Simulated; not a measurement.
The numbers below are computed, except where a source is named.
Initial-state core-level shifts of the lawrencium ion Lr2+ when its valence configuration changes from [Rn] 5f14 7s1. Code: a radial shooting solver on a logarithmic mesh with Libxc functionals. Model: Dirac Kohn-Sham, PBE, spin-unpolarised, spherical densities, finite nucleus; open shells are shared between the two j in proportion to 2j + 1; Fermi nuclear charge, rms radius 5.95 fm (estimated from 0.836 A^(1/3) + 0.57 fm). Shifts are changes of the shell-averaged eigenvalues in eV (positive: less bound); the change of the density at the nucleus, which sets a Mossbauer isomer shift, is in e/bohr^3, on a base of 1.574e+07.

[
 {"valence": "5f14 7p1", "1s": "-1.768", "4d": "-1.730", "6s": "-1.751", "6p": "-1.683", "density at nucleus": "-554"},
 {"valence": "5f14 6d0.5 7s0.5", "1s": "+0.736", "4d": "+0.770", "6s": "+0.818", "6p": "+0.747", "density at nucleus": "-305"},
 {"valence": "5f12 7s1 7p2", "1s": "-19.848", "4d": "-21.272", "6s": "-15.933", "6p": "-13.273", "density at nucleus": "+934"},
 {"valence": "5f13 6d0.5 7s1.5", "1s": "-7.092", "4d": "-7.767", "6s": "-5.334", "6p": "-4.204", "density at nucleus": "+681"},
 {"valence": "5f14 7s0.5 7p0.5", "1s": "-0.889", "4d": "-0.870", "6s": "-0.880", "6p": "-0.848", "density at nucleus": "-273"},
 {"valence": "5f12 6d2 7s1", "1s": "-12.689", "4d": "-14.024", "6s": "-8.734", "6p": "-6.621", "density at nucleus": "+692"},
 {"valence": "5f14 6d1", "1s": "+1.434", "4d": "+1.502", "6s": "+1.600", "6p": "+1.463", "density at nucleus": "-599"},
 {"valence": "5f13 7s1 7p1", "1s": "-9.705", "4d": "-10.382", "6s": "-7.968", "6p": "-6.677", "density at nucleus": "+438"},
 {"valence": "5f11 6d3 7s1", "1s": "-19.307", "4d": "-21.388", "6s": "-12.929", "6p": "-9.734", "density at nucleus": "+1068"}
]

Cost: 10 timed runs behind this took 0.15 to 0.17 s of wall time each (median 0.16 s), on one thread (processor not recorded).
